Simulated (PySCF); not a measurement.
Calculation: PBE0-D3(BJ)/def2-TZVP // PBE0-D3(BJ)/def2-SVP (PySCF 2.14.0). All species are isolated molecules in the gas phase. Excitations are Tamm–Dancoff values on a coarser integration grid. The basis has no diffuse functions, so Rydberg states are missing or too high.

Reference species (SMILES): `c1cc2c(cc1)ccn2C` (neutral, multiplicity 1).

```
Property                                        Value
-------------------------------------------  --------
S1 oscillator strength                          0.083
brightest of the four lowest singlets (TDA)   6.26 eV
LUMO                                         -0.36 eV
```

After one change: the S1 oscillator strength is nearly the same; the brightest of the four lowest singlets (TDA) falls by 0.24 eV; the LUMO falls by 1.67 eV.

Task: What was changed between the two runs? The new species is one of these.
(A) `c1ccc2[nH]ccc2c1`
(B) `CC1(C)C=Cc2ccccc21`
(C) `F[Si]1(F)C=Cc2ccccc21`
(D) `O=S1(=O)C=Cc2ccccc21`

Result: C, `F[Si]1(F)C=Cc2ccccc21`
